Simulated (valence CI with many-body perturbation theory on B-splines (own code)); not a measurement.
# E1 transitions of Cf⁶⁴⁺

Calculated by valence CI with perturbative core correlation (CI+MBPT): six valence electrons over a frozen Dirac-Fock core [Ar] 3d10, a basis of 9 s, 9 p, 8 d, 6 f, 3 g, 1 h functions for each j, with the one-electron correlation potential Σ1 (screened to all orders), the two-electron term Σ2, the three-electron term Σ3, Breit, model QED; selected single and double excitations, second order for the rest, scaled by the run's own slope (own B-spline code, finite nucleus).

No measured spectrum was set against this ion. As an estimate, large intervals hold to a few tenths of a per cent, small ones and those within an open d or f shell to about a per cent. Among the levels kept, up to 680 cm⁻¹ of a level comes from second order outside the variational space, and about a tenth of that is noise between levels of different J, which matters for small intervals.

Lines 1 to 50 of 185 in falling wavelength, among levels below 52.933 Ry, chosen from the strongest by gf and those to the six lowest levels. Wavelengths and rates use the calculated energies. Electric multipoles are in the length gauge with retardation, E1 and E2 with the static RPA response of the core. Weak lines are less certain than strong ones. Lines between different terms over intervals too small for the method are left out, as are lines whose strength nearly cancels. The highest levels of a list are the least certain.

Levels are named by their leading jj configuration (3d3/2^4 stands for four electrons in 3d with j = 3/2), which in mixed levels can hold well under half, so a name can repeat and another be missing. Letters in brackets count levels of one name in rising energy.

| λ vac (nm) | Upper | Lower | A (s⁻¹) | log gf | Branch % |
| --- | --- | --- | --- | --- | --- |
| 188.5 | (4s 4p1/2^2 4p3/2^3) J=1 | (4s^2 4p1/2^2 4p3/2 4f5/2) J=1 | 3.99e+03 | -5.20 | 0.0 |
| 135.8 | (4s 4p1/2^2 4p3/2^3) J=1 | (4s^2 4p1/2^2 4p3/2 4f5/2) J=2 | 4.57e+04 | -4.42 | 0.0 |
| 129.9 | (4s^2 4p1/2^2 4p3/2 4f5/2) J=2 | (4s 4p1/2^2 4p3/2^3) J=2 | 1.52e+04 | -4.72 | 0.0 |
| 126.5 | (4s^2 4p1/2 4p3/2^2 4d3/2) J=3 [b] | (4s^2 4p1/2^2 4d5/2^2) J=4 | 1.69e+03 | -5.55 | 0.0 |
| 102.5 | (4s^2 4p1/2^2 4p3/2 4f5/2) J=1 | (4s 4p1/2^2 4p3/2^3) J=2 | 8.34e+03 | -5.40 | 0.0 |
| 47.53 | (4s^2 4p1/2 4p3/2^2 4d3/2) J=2 [a] | (4s^2 4p1/2^2 4p3/2 4f7/2) J=3 | 3.42e+04 | -5.24 | 0.0 |
| 44.06 | (4s^2 4p1/2^2 4p3/2 4f7/2) J=2 | (4s 4p1/2^2 4p3/2^3) J=1 | 6.05e+04 | -5.05 | 0.0 |
| 40.41 | (4s^2 4p1/2 4p3/2^2 4d3/2) J=3 [a] | (4s^2 4p1/2^2 4p3/2 4f7/2) J=4 | 3.40e+04 | -5.23 | 0.0 |
| 38.81 | (4s^2 4p1/2 4p3/2^2 4d3/2) J=3 [a] | (4s^2 4p1/2^2 4p3/2 4f7/2) J=3 | 1.15e+05 | -4.74 | 0.0 |
| 35.63 | (4s 4p1/2^2 4p3/2^3) J=1 | (4s^2 4p1/2^2 4d3/2 4d5/2) J=2 | 1.35e+05 | -5.11 | 0.0 |
| 35.51 | (4s^2 4p1/2 4p3/2^2 4d3/2) J=2 [b] | (4s^2 4p1/2^2 4p3/2 4f7/2) J=2 | 1.69e+05 | -4.80 | 0.0 |
| 34.72 | (4s^2 4p1/2^2 4p3/2 4f7/2) J=3 | (4s 4p1/2^2 4p3/2^3) J=2 | 5.84e+05 | -4.13 | 0.0 |
| 26.49 | (4s^2 4p1/2^2 4p3/2 4f7/2) J=2 | (4s 4p1/2^2 4p3/2^3) J=2 | 1.97e+05 | -4.99 | 0.0 |
| 24.95 | (4s^2 4p1/2 4p3/2^2 4d3/2) J=2 [a] | (4s^2 4p1/2^2 4p3/2 4f5/2) J=1 | 1.62e+06 | -4.12 | 0.0 |
| 24.81 | (4s^2 4p1/2 4p3/2^2 4d3/2) J=1 [a] | (4s^2 4p1/2^2 4p3/2 4f5/2) J=1 | 2.71e+05 | -5.12 | 0.0 |
| 24.38 | (4s^2 4p1/2 4p3/2^2 4d3/2) J=3 [a] | (4s^2 4p1/2^2 4p3/2 4f5/2) J=4 | 1.20e+05 | -5.13 | 0.0 |
| 23.73 | (4s^2 4p1/2 4p3/2^2 4d3/2) J=2 [a] | (4s^2 4p1/2^2 4p3/2 4f5/2) J=2 | 1.60e+05 | -5.17 | 0.0 |
| 23.60 | (4s^2 4p1/2 4p3/2^2 4d3/2) J=1 [a] | (4s^2 4p1/2^2 4p3/2 4f5/2) J=2 | 5.34e+05 | -4.87 | 0.0 |
| 22.13 | (4s^2 4p1/2 4p3/2^2 4d3/2) J=4 | (4s^2 4p1/2^2 4p3/2 4f5/2) J=4 | 8.82e+06 | -3.23 | 3.5 |
| 21.64 | (4s^2 4p1/2 4p3/2^2 4d3/2) J=2 [a] | (4s^2 4p1/2^2 4p3/2 4f5/2) J=3 | 2.32e+05 | -5.09 | 0.0 |
| 21.34 | (4s^2 4p1/2 4p3/2^2 4d3/2) J=3 [a] | (4s^2 4p1/2^2 4p3/2 4f5/2) J=2 | 9.75e+06 | -3.33 | 0.0 |
| 19.63 | (4s^2 4p1/2 4p3/2^2 4d3/2) J=3 [a] | (4s^2 4p1/2^2 4p3/2 4f5/2) J=3 | 1.55e+06 | -4.20 | 0.0 |
| 18.25 | (4s^2 4p1/2^2 4d5/2^2) J=2 | (4s 4p1/2^2 4p3/2^3) J=1 | 1.22e+05 | -5.52 | 0.0 |
| 18.15 | (4s^2 4p1/2 4p3/2^2 4d3/2) J=4 | (4s^2 4p1/2^2 4p3/2 4f5/2) J=3 | 2.73e+07 | -2.92 | 11.0 |
| 17.81 | (4s^2 4p1/2 4p3/2^2 4d3/2) J=2 [b] | (4s^2 4p1/2^2 4p3/2 4f5/2) J=1 | 1.23e+07 | -3.54 | 0.0 |
| 17.18 | (4s^2 4p1/2 4p3/2^2 4d3/2) J=2 [b] | (4s^2 4p1/2^2 4p3/2 4f5/2) J=2 | 1.04e+07 | -3.64 | 0.0 |
| 16.73 | (4s^2 4p1/2 4p3/2^2 4d3/2) J=1 [a] | (4s^2 4p1/2^2 4d3/2 4d5/2) J=1 | 1.11e+06 | -4.86 | 0.0 |
| 16.50 | (4s^2 4p1/2 4p3/2^2 4d3/2) J=0 | (4s^2 4p1/2^2 4d3/2 4d5/2) J=1 | 1.81e+06 | -5.13 | 0.0 |
| 16.07 | (4s^2 4p1/2 4p3/2^2 4d3/2) J=3 [b] | (4s^2 4p1/2^2 4p3/2 4f5/2) J=4 | 3.71e+06 | -4.00 | 0.0 |
| 16.05 | (4s^2 4p1/2 4p3/2^2 4d3/2) J=2 [b] | (4s^2 4p1/2^2 4p3/2 4f5/2) J=3 | 1.36e+06 | -4.58 | 0.0 |
| 15.91 | (4s^2 4p1/2 4p3/2^2 4d3/2) J=2 [a] | (4s^2 4p1/2^2 4d3/2 4d5/2) J=2 | 1.46e+06 | -4.56 | 0.0 |
| 15.86 | (4s^2 4p1/2 4p3/2^2 4d3/2) J=1 [a] | (4s^2 4p1/2^2 4d3/2 4d5/2) J=2 | 1.24e+06 | -4.85 | 0.0 |
| 15.70 | (4s^2 4p1/2 4p3/2^3) J=2 | (4s^2 4p1/2^2 4p3/2 4d5/2) J=1 | 1.70e+06 | -4.50 | 0.3 |
| 14.80 | (4s^2 4p1/2 4p3/2^2 4d3/2) J=3 [a] | (4s^2 4p1/2^2 4d3/2 4d5/2) J=2 | 5.53e+05 | -4.90 | 0.0 |
| 14.73 | (4s^2 4p1/2 4p3/2^2 4d3/2) J=2 [a] | (4s^2 4p1/2^2 4d3/2 4d5/2) J=3 | 2.31e+05 | -5.43 | 0.0 |
| 14.69 | (4s^2 4p1/2 4p3/2^2 4d3/2) J=3 [b] | (4s^2 4p1/2^2 4p3/2 4f5/2) J=2 | 2.08e+06 | -4.33 | 0.0 |
| 14.68 | (4s^2 4p1/2 4p3/2^2 4d3/2) J=2 [c] | (4s^2 4p1/2^2 4p3/2 4f5/2) J=1 | 7.21e+06 | -3.93 | 0.0 |
| 14.58 | (4s^2 4p1/2 4p3/2^3) J=2 | (4s^2 4p1/2^2 4p3/2 4d5/2) J=3 | 4.44e+05 | -5.15 | 0.1 |
| 14.25 | (4s^2 4p1/2 4p3/2^2 4d3/2) J=2 [c] | (4s^2 4p1/2^2 4p3/2 4f5/2) J=2 | 1.63e+06 | -4.61 | 0.0 |
| 14.24 | (4s^2 4p1/2 4p3/2^2 4d3/2) J=1 [b] | (4s^2 4p1/2^2 4p3/2 4f5/2) J=1 | 2.81e+06 | -4.59 | 0.0 |
| 13.86 | (4s^2 4p1/2 4p3/2^2 4d3/2) J=3 [b] | (4s^2 4p1/2^2 4p3/2 4f5/2) J=3 | 5.50e+06 | -3.96 | 0.0 |
| 13.83 | (4s^2 4p1/2 4p3/2^2 4d3/2) J=1 [b] | (4s^2 4p1/2^2 4p3/2 4f5/2) J=2 | 1.49e+06 | -4.89 | 0.0 |
| 13.78 | (4s^2 4p1/2 4p3/2^2 4d3/2) J=3 [a] | (4s^2 4p1/2^2 4d3/2 4d5/2) J=3 | 6.90e+05 | -4.86 | 0.0 |
| 13.47 | (4s^2 4p1/2 4p3/2^2 4d3/2) J=2 [c] | (4s^2 4p1/2^2 4p3/2 4f5/2) J=3 | 5.49e+05 | -5.13 | 0.0 |
| 13.24 | (4s^2 4p1/2 4p3/2^3) J=1 | (4s^2 4p1/2^2 4p3/2 4d5/2) J=2 | 4.97e+06 | -4.41 | 0.5 |
| 13.03 | (4s^2 4p1/2 4p3/2^2 4d3/2) J=4 | (4s^2 4p1/2^2 4d3/2 4d5/2) J=3 | 1.24e+06 | -4.55 | 0.5 |
| 12.77 | (4s^2 4p1/2 4p3/2^2 4d3/2) J=1 [c] | (4s^2 4p1/2^2 4p3/2 4f5/2) J=1 | 2.09e+06 | -4.81 | 0.0 |
| 12.67 | (4s^2 4p1/2 4p3/2^2 4d3/2) J=2 [b] | (4s^2 4p1/2^2 4d3/2 4d5/2) J=2 | 2.95e+05 | -5.45 | 0.0 |
| 12.44 | (4s^2 4p1/2 4p3/2^2 4d3/2) J=1 [c] | (4s^2 4p1/2^2 4p3/2 4f5/2) J=2 | 1.13e+07 | -4.11 | 0.0 |
| 12.42 | (4s^2 4p1/2 4p3/2^3) J=2 | (4s^2 4p1/2^2 4p3/2 4d5/2) J=2 | 9.41e+06 | -3.96 | 1.7 |

Timing: the calculation behind this needed 12 min on one thread of Intel Xeon at 2.3 GHz. The host was shared, so the time is rough.
